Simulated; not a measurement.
The numbers below are computed, except where a source is named.
All-electron atom: Po63+ in [Ar] 3d3 (the NIST ground configuration).

Level of theory: non-relativistic Kohn-Sham, TPSS, spin-polarised, spherical densities, point nucleus; open shells are filled with parallel spins first (spin-orbit coupling, left out, can overturn this in heavy ions); meta-GGA in the generalised Kohn-Sham scheme; relativity is left out, which matters for an element this heavy (a radial shooting solver on a logarithmic mesh with Libxc functionals).

Energy parts (eV):
| part | energy |
|---|---|
| total | -450990.17 |
| kinetic | 450960.95 |
| electron-nucleus | -949876.23 |
| Hartree | 53539.90 |
| exchange-correlation | -5614.79 |

Orbitals (lengths in bohr, moments of r in powers of bohr; r(90%) holds 90 % of the orbital's charge):
| orbital | occ. | eigenvalue (eV) | <r^2> | r(90%) | <r> |
|---|---|---|---|---|---|
| 1s up | 1 | -87740.78 | 0.0004333 | 0.0320 | 0.01801 |
| 1s down | 1 | -87740.72 | 0.0004333 | 0.0320 | 0.01801 |
| 2s up | 1 | -18582.46 | 0.006599 | 0.115 | 0.07510 |
| 2s down | 1 | -18562.00 | 0.006590 | 0.115 | 0.07505 |
| 2p up | 3 | -18109.02 | 0.004856 | 0.102 | 0.06341 |
| 2p down | 3 | -18093.95 | 0.004848 | 0.102 | 0.06336 |
| 3s up | 1 | -7349.570 | 0.03642 | 0.259 | 0.1791 |
| 3s down | 1 | -7331.155 | 0.03653 | 0.259 | 0.1794 |
| 3p up | 3 | -7153.089 | 0.03294 | 0.250 | 0.1691 |
| 3p down | 3 | -7131.811 | 0.03306 | 0.250 | 0.1695 |
| 3d up | 3 | -6830.159 | 0.02441 | 0.221 | 0.1456 |
| 3d down | 0 | -6801.180 | 0.02452 | 0.222 | 0.1459 |

The highest occupied level is 3d up at -6830.2 eV. Virial ratio -V/T = 2.00006. The density falls to 0.001 e/bohr^3 at r = 0.54 bohr. Spin moment in Bohr magnetons: 3. The spin density at the nucleus is -11.40 e/bohr^3 (1s -0.86, 2s -41.83, 3s 31.29). For comparison, the ionisation energy in NIST's Atomic Spectra Database is 7015 eV (theoretical). In exact Kohn-Sham theory the highest level is minus the ionisation energy; the functional's error, spin-orbit coupling or QED terms that a run lacks, the filling of open shells and the uncertainty of a tabulated value can all part the two. Summed over all electrons, <r^2> = 0.3873 bohr^2, which gives a Langevin (diamagnetic) susceptibility term of -0.307 x 10^-6 cm^3/mol. The electron density at the nucleus is 4.256e+05 e/bohr^3.

The calculation behind this took 0.08 s (wall time) on one thread (processor not recorded).
